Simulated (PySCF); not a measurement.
One of the candidates below gave these computed data.

| technique | computed result |
| --- | --- |
| UV, first state | lowest singlet excitation: 4.64 eV (267 nm, f = 0.586) [TDDFT CAM-B3LYP/def2-SVPD] |
| Polarisability | 102.8 au [CAM-B3LYP/def2-SVPD] |
| Rotational structure | rotational constants A, B, C: 4.654, 0.883, 0.742 GHz [PBE0-D3(BJ)/def2-SVP] |
| 1H NMR | chemical shifts (computed TMS as zero) by class: 7.24 (2 H), 6.60 (2 H), 6.39 (2 H) ppm [GIAO KT2/pcSseg-1] |
| NMR, other nuclei | isotropic shieldings of nuclei other than C and H, by class: 54 (2 O) ppm [GIAO KT2/pcSseg-1] |
| 13C NMR | chemical shifts (computed TMS as zero) by class: 141.8 (2 C), 135.1 (2 C), 107.9 (2 C), 100.1 (2 C) ppm [GIAO KT2/pcSseg-1] |

Gas-phase values; electronic properties from PySCF, density fitting. Levels stand in brackets. Isolated species at its PBE0-D3(BJ)/def2-SVP geometry (one conformer only). NMR classes are plain means over equivalent atoms (diastereotopic ones count apart unless rotation or inversion swaps them), as if these changed places fast.

Question: Which candidate is it?
A. `c1coc(-c2ccoc2)c1`
B. `C[S@@](=O)Cc1ccccc1`
C. `c1coc(-c2ccco2)c1`

Answer: C. It is `c1coc(-c2ccco2)c1`. Numbering: `[cH:1]1[cH:2][o:3][c:4](-[c:5]2[cH:6][cH:7][cH:8][o:9]2)[cH:10]1`. Its formula, C8H6O2, gives 6 degrees of unsaturation: 2 rings and 4 π bonds in the structure found (Kekulé form). 8 carbons fall into 4 classes; from least to most shielded: substituted aromatic carbon [C4/C5] (141.8 ppm, 2 C), aromatic CH next to a ring oxygen [C2/C8] (135.1 ppm, 2 C), aromatic CH carbon [C1/C7] (107.9 ppm, 2 C), aromatic CH carbon [C6/C10] (100.1 ppm, 2 C). Hydrogen classes from least to most shielded: 2 H on 2 like atoms (aromatic CH next to a ring oxygen), C2/C8 (7.24 ppm), 2 H on 2 aromatic CH carbons, C6/C10 (6.60 ppm), 2 H on 2 aromatic CH carbons, C1/C7 (6.39 ppm). The other shieldings belong to: 54 ppm, furan-type oxygen [O3/O9]. The optimised geometry has point group C2h and is an asymmetric top.

The others, at the same levels:
- `c1coc(-c2ccoc2)c1` fails: its computed lowest singlet excitation is 5.08 eV (244 nm, f = 0.374) (against 4.64 eV) and static isotropic polarisability is 97.8 au (against 102.8 au).
- `C[S@@](=O)Cc1ccccc1` fails: it has 10 hydrogens where the 1H data count 6; its computed lowest singlet excitation is 5.30 eV (234 nm, f = 0.013) (against 4.64 eV), static isotropic polarisability is 118.4 au (against 102.8 au) and rotational constant A is 2.836 GHz (against 4.654 GHz).

Each candidate is one conformer, not necessarily the lowest. Dipoles, sizes and rotational constants follow the conformer. The torsions of the flexible species, by atom-mapped SMILES:
- `[cH:1]1[cH:2][o:3][c:4](-[c:5]2[cH:6][cH:7][cH:8][o:9]2)[cH:10]1`: O3–C4–C5–C6 0°
- `[cH:1]1[cH:2][o:3][c:4](-[c:5]2[cH:6][cH:7][o:8][cH:9]2)[cH:10]1`: O3–C4–C5–C6 180°
- `[CH3:1][S@@:2](=[O:3])[CH2:4][c:5]1[cH:6][cH:7][cH:8][cH:9][cH:10]1`: C1–S2–C4–C5 67°, S2–C4–C5–C6 -110°

Wall time of the runs: KT2/pcSseg-1 NMR shielding (16 atoms), 34 s; PBE0-D3(BJ)/def2-SVP geometry optimisation (2 runs, 16 to 20 atoms), 86 s to 2.5 min each; TDDFT CAM-B3LYP/def2-SVPD (3 runs, 16 to 20 atoms), 1.8 to 8 min each. They ran on one thread of Arm Neoverse V2 (where recorded). The times give a sense of scale, and aren't a controlled comparison. Some hosts were shared with other jobs, which can slow a run.
